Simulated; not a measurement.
The numbers below are computed, except where a source is named.
Species: Md46+. Configuration: [Kr] 4d10 4f9. Level of theory: Dirac Kohn-Sham, PBE, spin-unpolarised, spherical densities, finite nucleus; open shells fill j = l - 1/2 first; Fermi nuclear charge, rms radius 5.89 fm (estimated from 0.836 A^(1/3) + 0.57 fm) (a radial shooting solver on a logarithmic mesh with Libxc functionals).

Spin-orbit splittings of the eigenvalues, e(l+1/2) - e(l-1/2), with zeta = 2 splitting/(2l+1) and mean radii in bohr:

[
 {"shell": "2p", "occ.": "6", "splitting (eV)": "6164", "zeta (eV)": "4109", "<r> j=l-1/2": "0.03875", "<r> j=l+1/2": "0.05028"},
 {"shell": "3p", "occ.": "6", "splitting (eV)": "1466", "zeta (eV)": "977.6", "<r> j=l-1/2": "0.1184", "<r> j=l+1/2": "0.1387"},
 {"shell": "3d", "occ.": "10", "splitting (eV)": "280.4", "zeta (eV)": "112.2", "<r> j=l-1/2": "0.1189", "<r> j=l+1/2": "0.1247"},
 {"shell": "4p", "occ.": "6", "splitting (eV)": "431.9", "zeta (eV)": "287.9", "<r> j=l-1/2": "0.2629", "<r> j=l+1/2": "0.2973"},
 {"shell": "4d", "occ.": "10", "splitting (eV)": "79.81", "zeta (eV)": "31.92", "<r> j=l-1/2": "0.2872", "<r> j=l+1/2": "0.2965"},
 {"shell": "4f", "occ.": "9", "splitting (eV)": "23.95", "zeta (eV)": "6.844", "<r> j=l-1/2": "0.2717", "<r> j=l+1/2": "0.2759"}
]

Run time: the run behind this took 0.1 s on one thread (processor not recorded).
